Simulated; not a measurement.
`C[SiH2][AlH][OH]` → `[OH][AlH2]` + `C[SiH]` at 700 K and 1 bar (silylene formation by 1,1-elimination).

Program: an electronic-structure code. Geometries: PBE0-D4/def2-TZVP. ΔE: electronic, gas phase. CCSD(T)/CBS adds triple-zeta CCSD(T) − MP2 to the extrapolated MP2 energy (def2 sets, frozen cores). This one scheme is used for every species. One conformer a species, not always the lowest.

```
           species  CCSD(T)/CBS energy (Eh)  H − E (kJ/mol)  S (J/(mol·K))
`C[SiH2][AlH][OH]`               -648.58826           280.2          493.6
      `[OH][AlH2]`               -319.03157           111.2          312.7
          `C[SiH]`               -329.46712           152.0          322.2
```

H − E and S are ideal-gas, rigid-rotor, harmonic terms from PBE0-D4/def2-TZVP, for one conformer and one mirror image of each species. 1 Eh = 2625.50 kJ/mol, R = 8.31446 J/(mol·K).

Task: By hand: ΔE, ΔH, ΔS and ΔG.

Result: ΔE = (-319.03157) + (-329.46712) − (-648.58826) = 0.08957 Eh = 235.2 kJ/mol. Δ(H − E) = 111.2 + 152.0 − 280.2 = -17.0, so ΔH = 218.2 kJ/mol. ΔS = 312.7 + 322.2 − 493.6 = 141.3 J/(mol·K). ΔG = 218.2 − 700 × (141.3)/1000 = 119.3 kJ/mol.

Task: By hand: the equilibrium constant, and the temperature at which ΔG would vanish if ΔH and ΔS stayed fixed.

Result: log₁₀ K = −ΔG/(RT ln 10) = -8.9. ΔG = 0 at ΔH/ΔS = 1544 K.

The number of gas molecules changes by +1, which sets the sign of ΔS. A doubt of 5 kJ/mol in ΔE shifts log₁₀ K by 0.4 here. Other conformers and mirror images would add mixing entropy, several J/(mol·K) or more a flexible species. Modes under 60 cm⁻¹, often nearly free rotors, make the harmonic entropy too high. These are equilibria of isolated gas molecules and say nothing of rates. Largest T1 diagnostic: 0.012 (customary marks: 0.02 for closed shells, 0.045 for open ones).

Wall times of runs on species here (5 to 11 atoms): PBE0-D4/def2-TZVP relaxation (3 runs), 2.9 to 29 s each; PBE0-D4/def2-TZVP vibrational analysis (3 runs), 22 s to 2.4 min each. They ran on 2 threads of Intel Xeon Platinum 8488C (where recorded). Some hosts were shared with other jobs. The program was a development build.
